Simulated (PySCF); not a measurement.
cis-RuH2(CO)4, C4H2O4Ru (singlet state).
Cartesian coordinates in Å at the PBE0-D3(BJ)/def2-SVP level; atoms count from 1:
```xyz
11
C4H2O4Ru angstrom
Ru     0.118   -0.005    0.113
H      0.219    0.008    1.745
C      0.305   -0.022   -1.837
O      0.472   -0.034   -2.963
H      1.748    0.004    0.234
C     -1.835   -0.015    0.276
O     -2.963   -0.023    0.428
C      0.383    1.886    0.375
O      0.613    2.976    0.603
C      0.400   -1.888    0.405
O      0.639   -2.972    0.652
```

Level of theory: PySCF, PBE0-D3(BJ)/def2-SVP geometry optimisation, gas phase, def2 core potentials past Kr.

Question: Which atoms are bound to Ru1, and at what distances?

Answer: 6 atoms: H5 1.635 Å, H2 1.635 Å, C10 1.927 Å, C8 1.927 Å, C3 1.960 Å, C6 1.960 Å. The nearest atom not counted as bound is O11, at 3.06 Å (others tie with it).

Question: List the angles at Ru1.

Answer: 
```json
{"angle": "H5–Ru1–C6", "degrees": "171.0", "distance of the outer atoms (Å)": "3.58"}
{"angle": "H2–Ru1–C3", "degrees": "171.0", "distance of the outer atoms (Å)": "3.58"}
{"angle": "C8–Ru1–C10", "degrees": "156.7", "distance of the outer atoms (Å)": "3.77"}
{"angle": "C3–Ru1–C6", "degrees": "100.2", "distance of the outer atoms (Å)": "3.01"}
{"angle": "C6–Ru1–C8", "degrees": "97.5", "distance of the outer atoms (Å)": "2.92"}
{"angle": "C3–Ru1–C8", "degrees": "97.5", "distance of the outer atoms (Å)": "2.92"}
{"angle": "C3–Ru1–C10", "degrees": "97.4", "distance of the outer atoms (Å)": "2.92"}
{"angle": "C6–Ru1–C10", "degrees": "97.4", "distance of the outer atoms (Å)": "2.92"}
{"angle": "H2–Ru1–C6", "degrees": "88.8", "distance of the outer atoms (Å)": "2.53"}
{"angle": "C3–Ru1–H5", "degrees": "88.7", "distance of the outer atoms (Å)": "2.52"}
{"angle": "H2–Ru1–H5", "degrees": "82.2", "distance of the outer atoms (Å)": "2.15"}
{"angle": "H2–Ru1–C8", "degrees": "81.3", "distance of the outer atoms (Å)": "2.33"}
{"angle": "H5–Ru1–C10", "degrees": "81.3", "distance of the outer atoms (Å)": "2.33"}
{"angle": "H5–Ru1–C8", "degrees": "81.2", "distance of the outer atoms (Å)": "2.33"}
{"angle": "H2–Ru1–C10", "degrees": "81.2", "distance of the outer atoms (Å)": "2.33"}
```

Question: What is the shape at Ru1?

Answer: Distorted octahedral: the three widest angles are 171.0°, 171.0° and 156.7°, the others run from 81.2° to 100.2°. The Ru–C distances aren't all alike: 1.927 to 1.960 Å.

Question: What are the other bond lengths?

Answer: C3–O4, C6–O7 1.138 Å; C8–O9, C10–O11 1.137 Å. (A selection.)

Question: Give some angles away from the centre.

Answer: Ru1–C3–O4 177.0°, Ru1–C8–O9 174.6°.

Question: What are the rotational constants (commonest isotopes, rigid rotor)?

Answer: A = 1234, B = 944.6, C = 826.6 MHz: an asymmetric top.

Point group: C2v (tolerance 0.08 Å). Charge 0, singlet. PBE0-D3(BJ)/def2-SVP frequencies: not computed here.

Time and hardware: the PBE0-D3(BJ)/def2-SVP geometry optimisation behind this (11 atoms in its input) took 2.6 min of wall time on one thread of Intel Xeon Platinum 8259CL, with a peak memory of 0.6 GiB. The host was shared with other jobs.
